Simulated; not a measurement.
All-electron atom: Ba II in [Xe] 6s1. All-electron calculation, scalar-relativistic Kohn-Sham, r2SCAN, spin-polarised, spherical densities, finite nucleus; open shells are filled with parallel spins first (spin-orbit coupling, left out, can overturn this in heavy ions); meta-GGA in the generalised Kohn-Sham scheme; Fermi nuclear charge, rms radius 4.8378 fm. Program: a radial shooting solver on a logarithmic mesh with Libxc functionals.

Unscreened Slater integrals over Kohn-Sham orbitals (hartree). They are taken over the spin-up orbitals. Empty in this configuration: 5d.

F0(6s,6s): 0.20637
F0(6s,5p): 0.25375
G1(6s,5p): 0.020094
F0(6s,5s): 0.25784
G0(6s,5s): 0.011050
F0(6s,4d): 0.27052
G2(6s,4d): 0.0072157
F0(6s,5d): 0.23119
G2(6s,5d): 0.077890
F0(5p,5p): 0.47037
F2(5p,5p): 0.25356
F0(5p,5s): 0.50350
G1(5p,5s): 0.33684
F0(5p,4d): 0.58873
F2(5p,4d): 0.16624
G1(5p,4d): 0.048248
G3(5p,4d): 0.046303
F0(5p,5d): 0.34446
F2(5p,5d): 0.15417
G1(5p,5d): 0.17161
G3(5p,5d): 0.10503
F0(5s,5s): 0.54680
F0(5s,4d): 0.66856
G2(5s,4d): 0.075463
F0(5s,5d): 0.35572
G2(5s,5d): 0.10262
F0(4d,4d): 1.1256
F2(4d,4d): 0.57333
F4(4d,4d): 0.38283
F0(4d,5d): 0.38210
F2(4d,5d): 0.064722
F4(4d,5d): 0.025746
G0(4d,5d): 0.013673
G2(4d,5d): 0.016247
G4(4d,5d): 0.013287
F0(5d,5d): 0.28555
F2(5d,5d): 0.14395
F4(5d,5d): 0.093381

The calculation behind this took 0.32 s (wall time) on one thread (processor not recorded).
